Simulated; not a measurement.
The protactinium ion Pa3+, 88 electrons, occupied as [Rn] 5f2 (the NIST ground configuration).

All-electron calculation, Dirac Kohn-Sham, BP86, spin-unpolarised, spherical densities, finite nucleus; open shells are shared between the two j in proportion to 2j + 1; Fermi nuclear charge, rms radius 5.6995 fm. Program: a radial shooting solver on a logarithmic mesh with Libxc functionals.

Energy parts (Ry):
total: -54575.6309
kinetic: 66364.3783
electron-nucleus: -140260.0439
Hartree: 20262.1873
exchange-correlation: -942.1526

Orbitals (lengths in bohr, moments of r in powers of bohr; r(90%) holds 90 % of the orbital's charge):
orbital      occ.  eigenvalue (Ry)      <r>  r(90%)  small-component weight
1s1/2           2        -8280.577  0.01388  0.0257                1.24e-01
2s1/2           2        -1541.502  0.05750  0.0909                2.92e-02
2p1/2           2        -1487.460  0.04660  0.0788                2.94e-02
2p3/2           4        -1220.942  0.05669  0.0922                2.49e-02
3s1/2           2        -388.8426   0.1496   0.221                1.00e-02
3p1/2           2        -363.9358   0.1406   0.213                9.97e-03
3p3/2           4        -302.7161   0.1588   0.238                8.67e-03
3d3/2           4        -262.5400   0.1370   0.213                8.56e-03
3d5/2           6        -250.0448   0.1424   0.220                8.23e-03
4s1/2           2        -99.52835   0.3258   0.467                3.61e-03
4p1/2           2        -88.27948   0.3242   0.470                3.51e-03
4p3/2           4        -72.41223   0.3605   0.521                3.01e-03
4d3/2           4        -54.29608   0.3579   0.531                2.80e-03
4d5/2           6        -51.36845   0.3688   0.546                2.68e-03
4f5/2           6        -27.59029   0.3596   0.559                2.34e-03
4f7/2           8        -26.83563   0.3651   0.567                2.29e-03
5s1/2           2        -23.16584   0.6829   0.965                1.14e-03
5p1/2           2        -18.83229   0.7116    1.01                1.05e-03
5p3/2           4        -15.13933   0.7908    1.13                8.81e-04
5d3/2           4         -8.77230   0.8914    1.30                6.92e-04
5d5/2           6         -8.22775   0.9199    1.34                6.54e-04
5f5/2    0.857143         -1.80838    1.472    2.36                2.77e-04
5f7/2     1.14286         -1.75299    1.507    2.42                2.66e-04
6s1/2           2         -4.96897    1.506    2.14                2.78e-04
6p1/2           2         -3.71861    1.675    2.40                2.23e-04
6p3/2           4         -3.09787    1.885    2.69                1.77e-04
6d3/2           0         -1.64174    2.535    3.70                9.68e-05
6d5/2           0         -1.58362    2.614    3.81                9.15e-05
7s1/2           0         -1.55440    3.323    4.69                6.63e-05
7p1/2           0         -1.22537    3.840    5.45                5.12e-05
7p3/2           0         -1.10142    4.246    6.00                4.28e-05

The highest occupied level is 5f7/2 at -23.851 eV. Summed over all electrons, <r^2> = 52.24 bohr^2, which gives a Langevin (diamagnetic) susceptibility term of -41.4 x 10^-6 cm^3/mol. The density falls to 0.001 e/bohr^3 at r = 3.64 bohr.

Run time: the calculation behind this took 0.24 s on one thread (processor not recorded).
